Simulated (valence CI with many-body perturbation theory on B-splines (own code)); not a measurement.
Values are calculated unless marked as measured or tabulated.
**Es57+: magnetic and hyperfine properties of the levels**

Level of theory: configuration interaction combined with many-body perturbation theory (CI+MBPT): six valence electrons over a frozen Dirac-Fock core [Kr], a basis of 7 s, 7 p, 8 d, 6 f, 4 g, 1 h functions for each j, with the one-electron correlation potential Σ1 (screened to all orders), the two-electron term Σ2, the three-electron term Σ3, Breit, model QED; selected single and double excitations, second order for the rest, scaled by the run's own slope (own B-spline code, finite nucleus).

The last digits are not significant, and no measured levels were compared; by estimate large intervals hold to a few tenths of a per cent, small ones and those within an open d or f shell to about a per cent. Among the levels kept, up to 690 cm⁻¹ of a level comes from second order outside the variational space, and about a tenth of that is noise between levels of different J, which matters for small intervals. The list stops below the first excitations out of the core. Only levels of the ground parity were solved; by the run's estimate the other parity begins above the list, which can be wrong where configurations are misplaced.

A/g_I is the dipole constant over the nuclear g factor μ/I (μ in nuclear magnetons, uniformly magnetised nucleus), B/Q the quadrupole constant per barn. Both hold the static response of the core; the bare values leave it out. Large factors of s and p1/2 electrons are usually good to 5 to 10 %; those of open d and f shells near neutrality can be off by tens of per cent, and small factors of p3/2, d and f electrons come from cancelling terms and can be off by a factor of two or in sign, in half-filled shells by more. B is blank for J = 1/2, where it vanishes, and for nearly pure S terms. Energies count from the lowest level. Levels with J = 0 are left out.

Levels are named by their leading jj configuration (3d3/2^4 stands for four electrons in 3d with j = 3/2), which in mixed levels can hold well under half, so a name can repeat and another be missing. Letters in brackets count levels of one name in rising energy.

| Level | E (cm⁻¹) | g | A/g_I (MHz) | A/g_I bare | B/Q (MHz/b) | B/Q bare |
| --- | --- | --- | --- | --- | --- | --- |
| (4d3/2^4 4d5/2^2) J=4 | 0 | 1.214 | 30200 | 31700 | 57800 | 55500 |
| (4d3/2^4 4d5/2^2) J=2 | 36429 | 1.228 | 29800 | 31400 | -38000 | -36400 |
| (4d3/2^3 4d5/2^3) J=3 [a] | 632090 | 1.312 | 17200 | 19400 | -4050 | -4190 |
| (4d3/2^3 4d5/2^3) J=4 [a] | 635230 | 1.188 | 31400 | 32600 | 57700 | 56000 |
| (4d3/2^3 4d5/2^3) J=1 [a] | 655350 | 1.214 | 33600 | 35100 | -20100 | -19000 |
| (4d3/2^3 4d5/2^3) J=5 | 675060 | 1.129 | 39700 | 40500 | 33800 | 32900 |
| (4d3/2^3 4d5/2^3) J=6 | 678110 | 1.096 | 45200 | 45900 | -67400 | -65500 |
| (4d3/2^3 4d5/2^3) J=2 [a] | 706500 | 1.007 | 55200 | 55100 | -41500 | -39700 |
| (4d3/2^3 4d5/2^3) J=3 [b] | 715050 | 1.069 | 48400 | 48900 | 2140 | 1550 |
| (4d3/2^3 4d5/2^3) J=1 [b] | 779000 | 1.283 | 14000 | 15800 | 43100 | 41500 |
| (4d3/2^3 4d5/2^3) J=4 [b] | 782650 | 1.052 | 50900 | 51200 | -60000 | -58300 |
| (4d3/2^3 4d5/2^3) J=3 [c] | 786960 | 1.056 | 50500 | 50800 | -70600 | -67900 |
| (4d3/2^3 4d5/2^3) J=2 [b] | 787190 | 1.119 | 41400 | 42100 | 86900 | 83800 |
| (4d3/2^2 4d5/2^4) J=2 [a] | 1290000 | 1.419 | 608 | 3510 | -21000 | -20200 |
| (4d3/2^2 4d5/2^4) J=4 [a] | 1319200 | 1.107 | 42000 | 42700 | 19900 | 19800 |
| (4d3/2^2 4d5/2^4) J=3 [a] | 1329300 | 1.202 | 29100 | 30400 | -17900 | -17300 |
| (4d3/2^2 4d5/2^4) J=5 | 1341700 | 1.087 | 46300 | 46900 | -42700 | -41000 |
| (4d3/2^2 4d5/2^4) J=6 | 1359500 | 1.052 | 50400 | 50700 | -58700 | -56400 |
| (4d3/2^2 4d5/2^4) J=3 [b] | 1371800 | 0.992 | 57600 | 57500 | -2010 | -1900 |
| (4d3/2^2 4d5/2^4) J=1 | 1373700 | 0.977 | 59900 | 59600 | -17800 | -17100 |
| (4d3/2^2 4d5/2^4) J=4 [b] | 1389900 | 1.038 | 53200 | 53400 | 1800 | 1440 |
| (4d3/2^2 4d5/2^4) J=2 [b] | 1394500 | 1.049 | 51200 | 51500 | -40700 | -39400 |
| (4d3/2^2 4d5/2^4) J=2 [c] | 1450300 | 0.910 | 68900 | 68200 | 6310 | 6260 |
| (4d3/2^2 4d5/2^4) J=4 [c] | 1473200 | 1.155 | 35700 | 36700 | -72600 | -70100 |
| (4d3/2^2 4d5/2^4) J=2 [d] | 1546900 | 1.034 | 52000 | 52200 | 60900 | 58800 |

Run time: the calculation behind this took 21 min of wall time on one thread of Intel Xeon at 2.3 GHz. The host was shared, so the time is rough.
